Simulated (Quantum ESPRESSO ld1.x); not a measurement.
The run below uses ld1.x (Quantum ESPRESSO 7.5).

```
 &input
    atom='Ra',
    iswitch=1,
    rel=2,
    dft='PBE',
    config='[Rn] 7s1',
    rel_dist='average',
    lsmall=.true.,
    prefix='ld1',
    max_out_wfc=37,
    file_charge='ld1.rho',
 /
```

Output (excerpt):

```
     Program LD1 v.7.5 starts

     --------------------------- All-electron run ----------------------------

     dirac relativistic calculation

     atomic number is 88.00
     dft =PBE   lsd =0 sic =0 latt =0  beta=0.20 tr2=1.0E-14
     Exchange-correlation= PBE
                           (   1   4   3   4   0   0   0)
     mesh =2137 r(mesh) = 100.55081 a.u. xmin = -8.00 dx = 0.00800
     1 Ry =  13.60569312 eV, c = 137.03599908

     n l j   nl                  e(Ry)          e(Ha)          e(eV)
     Spin orbit split results
     1 0 0.5 1S 1( 2.00)     -7645.9840     -3822.9920   -104028.9124
     2 0 0.5 2S 1( 2.00)     -1403.9741      -701.9870    -19102.0407
     2 1 0.5 2P 1( 2.00)     -1351.5124      -675.7562    -18388.2630
     2 1 1.5 2P 1( 4.00)     -1125.3804      -562.6902    -15311.5800
     3 0 0.5 3S 1( 2.00)      -348.4872      -174.2436     -4741.4098
     3 1 0.5 3P 1( 2.00)      -324.7510      -162.3755     -4418.4620
     3 1 1.5 3P 1( 4.00)      -273.2735      -136.6368     -3718.0756
     4 0 0.5 4S 1( 2.00)       -85.7916       -42.8958     -1167.2535
     4 1 0.5 4P 1( 2.00)       -75.2625       -37.6313     -1023.9985
     4 1 1.5 4P 1( 4.00)       -62.1581       -31.0791      -845.7046
     3 2 1.5 3D 1( 4.00)      -235.2108      -117.6054     -3200.2056
     3 2 2.5 3D 1( 6.00)      -224.5422      -112.2711     -3055.0527
     5 0 0.5 5S 1( 2.00)       -18.1557        -9.0779      -247.0209
     5 1 0.5 5P 1( 2.00)       -14.2466        -7.1233      -193.8351
     5 1 1.5 5P 1( 4.00)       -11.3735        -5.6868      -154.7445
     4 2 1.5 4D 1( 4.00)       -45.2507       -22.6254      -615.6673
     4 2 2.5 4D 1( 6.00)       -42.8180       -21.4090      -582.5680
     6 0 0.5 6S 1( 2.00)        -2.9697        -1.4849       -40.4049
     5 2 1.5 5D 1( 4.00)        -5.7172        -2.8586       -77.7859
     5 2 2.5 5D 1( 6.00)        -5.3095        -2.6547       -72.2389
     4 3 2.5 4F 1( 6.00)       -20.6892       -10.3446      -281.4907
     4 3 3.5 4F 1( 8.00)       -20.0844       -10.0422      -273.2616
     6 1 0.5 6P 1( 2.00)        -1.9368        -0.9684       -26.3520
     6 1 1.5 6P 1( 4.00)        -1.5198        -0.7599       -20.6784
     7 0 0.5 7S 1( 1.00)        -0.5657        -0.2829        -7.6968
     Averaged results
     1 0     1S 1( 2.00)     -7645.9840     -3822.9920   -104028.9124
     2 0     2S 1( 2.00)     -1403.9741      -701.9870    -19102.0407
     2 1     2P 1( 6.00)     -1200.7577      -600.3789    -16337.1410
     3 0     3S 1( 2.00)      -348.4872      -174.2436     -4741.4098
     3 1     3P 1( 6.00)      -290.4327      -145.2163     -3951.5377
     4 0     4S 1( 2.00)       -85.7916       -42.8958     -1167.2535
     4 1     4P 1( 6.00)       -66.5263       -33.2631      -905.1359
     3 2     3D 1(10.00)      -228.8096      -114.4048     -3113.1138
     5 0     5S 1( 2.00)       -18.1557        -9.0779      -247.0209
     5 1     5P 1( 6.00)       -12.3312        -6.1656      -167.7747
     4 2     4D 1(10.00)       -43.7911       -21.8955      -595.8077
     6 0     6S 1( 2.00)        -2.9697        -1.4849       -40.4049
     5 2     5D 1(10.00)        -5.4725        -2.7363       -74.4577
     4 3     4F 1(14.00)       -20.3436       -10.1718      -276.7884
     6 1     6P 1( 6.00)        -1.6588        -0.8294       -22.5696
     7 0     7S 1( 1.00)        -0.5657        -0.2829        -7.6968

     final scf error:  1.4E-15 reached in  26 iterations

     Etot =  -50100.154355 Ry,  -25050.077177 Ha, -681647.325564 eV

     Ekin =   60101.739143 Ry,   30050.869571 Ha,  817725.818936 eV
     Encl = -128184.714638 Ry,  -64092.357319 Ha,-1744041.890422 eV
     Eh   =   18865.967570 Ry,    9432.983785 Ha,  256684.565222 eV
     Exc  =    -883.146429 Ry,    -441.573215 Ha,  -12015.819300 eV

     normalization and overlap integrals

     s(1S/1S) =  1.000000  <r> =   0.0145  <r2> =    0.0003  r(max) =   0.0088
     s(2S/2S) =  1.000000  <r> =   0.0604  <r2> =    0.0044  r(max) =   0.0515
     s(2P/2P) =  1.000000  <r> =   0.0492  <r2> =    0.0031  r(max) =   0.0380
     s(2P/2P) =  1.000000  <r> =   0.0589  <r2> =    0.0042  r(max) =   0.0457
     s(3S/3S) =  1.000000  <r> =   0.1571  <r2> =    0.0284  r(max) =   0.1458
     s(3P/3P) =  1.000000  <r> =   0.1480  <r2> =    0.0256  r(max) =   0.1357
     s(3P/3P) =  1.000000  <r> =   0.1655  <r2> =    0.0318  r(max) =   0.1530
     s(4S/4S) =  1.000000  <r> =   0.3436  <r2> =    0.1334  r(max) =   0.3271
     s(4P/4P) =  1.000000  <r> =   0.3429  <r2> =    0.1340  r(max) =   0.3220
     s(4P/4P) =  1.000000  <r> =   0.3786  <r2> =    0.1628  r(max) =   0.3572
     s(3D/3D) =  1.000000  <r> =   0.1431  <r2> =    0.0240  r(max) =   0.1184
     s(3D/3D) =  1.000000  <r> =   0.1484  <r2> =    0.0257  r(max) =   0.1223
     s(5S/5S) =  1.000000  <r> =   0.7322  <r2> =    0.5997  r(max) =   0.6884
     s(5P/5P) =  1.000000  <r> =   0.7682  <r2> =    0.6631  r(max) =   0.7165
     s(5P/5P) =  1.000000  <r> =   0.8494  <r2> =    0.8105  r(max) =   0.7887
     s(4D/4D) =  1.000000  <r> =   0.3779  <r2> =    0.1647  r(max) =   0.3460
     s(4D/4D) =  1.000000  <r> =   0.3888  <r2> =    0.1742  r(max) =   0.3544
     s(6S/6S) =  1.000000  <r> =   1.6762  <r2> =    3.1426  r(max) =   1.5199
     s(5D/5D) =  1.000000  <r> =   0.9791  <r2> =    1.0925  r(max) =   0.8682
     s(5D/5D) =  1.000000  <r> =   1.0102  <r2> =    1.1631  r(max) =   0.8964
     s(4F/4F) =  1.000000  <r> =   0.3850  <r2> =    0.1749  r(max) =   0.3069
     s(4F/4F) =  1.000000  <r> =   0.3907  <r2> =    0.1799  r(max) =   0.3093
     s(6P/6P) =  1.000000  <r> =   1.9098  <r2> =    4.1074  r(max) =   1.6865
     s(6P/6P) =  1.000000  <r> =   2.1590  <r2> =    5.2554  r(max) =   1.9015
     s(7S/7S) =  1.000000  <r> =   4.3069  <r2> =   20.7498  r(max) =   3.8446

     ------------------------ End of All-electron run ------------------------
```

Run on one thread of a shared host, so times are rough (Intel(R) Xeon(R) Processor @ 2.60GHz): 0.9 s of CPU time, 0.93 s wall, 26 iterations on 2137 mesh points.
